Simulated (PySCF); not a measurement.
A PySCF script (with the pyscf-properties extension) for the NMR shieldings of `Cc1c(Br)cnn1[SiH3]`, C4H7BrN2Si, on a GFN2-xTB geometry:

```python
import basis_set_exchange as bse
import numpy as np
from pyscf import gto, dft
from pyscf.prop import nmr

atoms = """
C    -0.050638    1.790399    0.107384
C     0.486815    0.418038   -0.040655
C     1.776425   -0.028896   -0.233643
Br    3.330688    1.026190   -0.376084
C     1.689190   -1.431182   -0.302234
N     0.443303   -1.806577   -0.161686
N    -0.294813   -0.689765   -0.001328
Si   -2.033987   -0.867005    0.212976
H    -0.774012    2.004136   -0.678897
H     0.759725    2.512907    0.045963
H    -0.552493    1.902243    1.068062
H     2.476681   -2.143253   -0.445617
H    -2.234907   -2.302947    0.160949
H    -2.666544   -0.123719   -0.878903
H    -2.359847   -0.252579    1.501803
"""
names = dict.fromkeys(["C", "Br", "N", "Si", "H"], "pcSseg-1")
basis = {el: gto.basis.parse(bse.get_basis(n, elements=[el], fmt="nwchem")) for el, n in names.items()}
mol = gto.M(atom=atoms, basis=basis, charge=0, verbose=0)
mf = dft.RKS(mol, xc="PBE0")
mf.grids.level = 2
mf.grids.alignment = dft.numint.BLKSIZE   # the property module wants whole blocks of grid points
mf.conv_tol = 1e-9
mf.kernel()

calc = nmr.RKS(mf)   # GIAO
C = mf.mo_coeff
Co = C[:, mf.mo_occ > 0]
resp = mf.gen_response(singlet=True, hermi=2)
def vind(x):   # induced exchange potential for any number of trial vectors
    d = np.einsum("pi,xij,qj->xpq", C, 2 * x.reshape(-1, C.shape[1], Co.shape[1]), Co, optimize=True)
    return np.einsum("xpq,pi,qj->xij", resp(d - d.transpose(0, 2, 1)), C, Co, optimize=True).ravel()
mo1, _ = nmr.rhf.solve_mo1(calc, with_cphf=vind)
sigma = calc.kernel(mo1)
for i, s in enumerate(sigma):   # ppm
    print("%2d %-2s %9.2f" % (i, mol.atom_pure_symbol(i), np.trace(s) / 3))
```

Question: What does it print?

Answer: 
```
 0 C     175.26
 1 C      38.52
 2 C      69.30
 3 Br   2302.65
 4 C      39.17
 5 N     -90.16
 6 N      46.12
 7 Si    396.38
 8 H      29.40
 9 H      28.75
10 H      29.39
11 H      24.11
12 H      26.30
13 H      26.57
14 H      26.57
```

These numbers come from an equivalent density-fitted implementation of the same equations, which agrees with the script to about 0.01 ppm for H and up to a few tenths of a ppm for heavy atoms, so last digits may differ.

Relativistic effects, spin–orbit coupling among them, are left out; they matter for Br and for the light atoms bonded to it.

Size and cost of the density-fitted run: 202 basis functions, 87 s wall time on 1 thread of an Arm Neoverse N1, shared host; peak memory 1 GiB.
